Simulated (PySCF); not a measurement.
Species: C₅H₈BF.
SMILES with atom numbers: `[BH2:1][C@@H:2]1[C@H:3]2[CH2:4][C@H:5]([F:6])[C@@H:7]12` (hydrogens: H8, H9 on B1; H10 on C2; H11 on C3; H12, H13 on C4; H14 on C5; H15 on C7)

Computed with PySCF, PBE0-D3(BJ)/def2-SVP geometry optimisation, gas phase.

Give the optimised bond lengths and angles.

```json
{"bond": "B1–C2", "length (Å)": "1.533", "order": "single"}
{"bond": "C2–C3", "length (Å)": "1.526", "order": "single"}
{"bond": "C3–C4", "length (Å)": "1.526", "order": "single"}
{"bond": "C4–C5", "length (Å)": "1.544", "order": "single"}
{"bond": "C5–F6", "length (Å)": "1.369", "order": "single"}
{"bond": "C5–C7", "length (Å)": "1.523", "order": "single"}
{"bond": "C2–C7", "length (Å)": "1.524", "order": "single"}
{"bond": "C3–C7", "length (Å)": "1.493", "order": "single"}
{"bond": "B1–H8, B1–H9", "length (Å)": "1.210", "order": "single"}
{"bond": "C2–H10", "length (Å)": "1.098", "order": "single"}
{"bond": "C3–H11", "length (Å)": "1.092", "order": "single"}
{"bond": "C4–H12", "length (Å)": "1.099", "order": "single"}
{"bond": "C4–H13", "length (Å)": "1.101", "order": "single"}
{"bond": "C5–H14", "length (Å)": "1.104", "order": "single"}
{"bond": "C7–H15", "length (Å)": "1.092", "order": "single"}
```

Bonds in one row agree within 0.01 Å and their mean is given. Orders are formal, as drawn. A selection of angles:
```json
{"angle": "C2–B1–H8", "degrees": "119.1"}
{"angle": "C2–B1–H9", "degrees": "121.7"}
{"angle": "H8–B1–H9", "degrees": "119.2"}
{"angle": "B1–C2–C3", "degrees": "115.8"}
{"angle": "B1–C2–C7", "degrees": "115.6"}
{"angle": "B1–C2–H10", "degrees": "119.4"}
{"angle": "C3–C2–C7", "degrees": "58.6"}
{"angle": "C3–C2–H10", "degrees": "116.4"}
{"angle": "C7–C2–H10", "degrees": "116.6"}
{"angle": "C2–C3–C4", "degrees": "108.8"}
{"angle": "C2–C3–C7", "degrees": "60.6"}
{"angle": "C2–C3–H11", "degrees": "121.3"}
{"angle": "C4–C3–C7", "degrees": "91.1"}
{"angle": "C4–C3–H11", "degrees": "126.1"}
{"angle": "C7–C3–H11", "degrees": "129.1"}
{"angle": "C3–C4–C5", "degrees": "88.8"}
{"angle": "C3–C4–H12", "degrees": "112.8"}
{"angle": "C3–C4–H13", "degrees": "117.1"}
{"angle": "C5–C4–H12", "degrees": "108.4"}
{"angle": "C5–C4–H13", "degrees": "118.4"}
{"angle": "H12–C4–H13", "degrees": "109.7"}
{"angle": "C4–C5–F6", "degrees": "111.9"}
{"angle": "C4–C5–C7", "degrees": "89.3"}
{"angle": "C4–C5–H14", "degrees": "117.9"}
{"angle": "F6–C5–C7", "degrees": "112.2"}
{"angle": "F6–C5–H14", "degrees": "108.0"}
{"angle": "C7–C5–H14", "degrees": "116.6"}
{"angle": "C5–C7–H15", "degrees": "124.9"}
{"angle": "C2–C7–C5", "degrees": "108.2"}
{"angle": "C2–C7–C3", "degrees": "60.8"}
{"angle": "C2–C7–H15", "degrees": "122.7"}
{"angle": "C3–C7–C5", "degrees": "90.8"}
{"angle": "C3–C7–H15", "degrees": "130.6"}
```

Torsions: B1–C2–C3–C4 174° (antiperiplanar); C2–C3–C4–C5 59° (synclinal); C3–C4–C5–F6 114° (anticlinal); C4–C5–C7–C2 -60° (synclinal); B1–C2–C7–C5 -174° (antiperiplanar); C2–C3–C7–C5 -110° (anticlinal).

B1 (three-coordinate boron) is planar (angles 121.7°, 119.2° and 119.1°, sum 360.0°, 0.00 Å off the plane of its three neighbours). The C–C distances run from 1.493 Å (C3–C7, drawn single) to 1.544 Å (C4–C5, drawn single), a spread of 0.051 Å. The 3-membered ring C2–C3–C7 has internal angles of 58.6° to 60.8°. The 4-membered ring C3–C4–C5–C7 has internal angles of 88.8° to 91.1°; it is planar, 0.00 Å rms from its mean plane, widest ring torsion 1°.

Point group: C1 (no symmetry element, even within 0.4 Å). Not checked by PBE0-D3(BJ)/def2-SVP frequencies. One conformer, not necessarily the lowest (H–B1–C2–C3 32° and -147°).

Time: 28 s wall; peak memory 0.65 GiB. Hardware: one thread of an Arm Neoverse V1, no GPU, shared host with 64 logical CPUs at a one-minute load of 37. These figures are those of the optimisation.
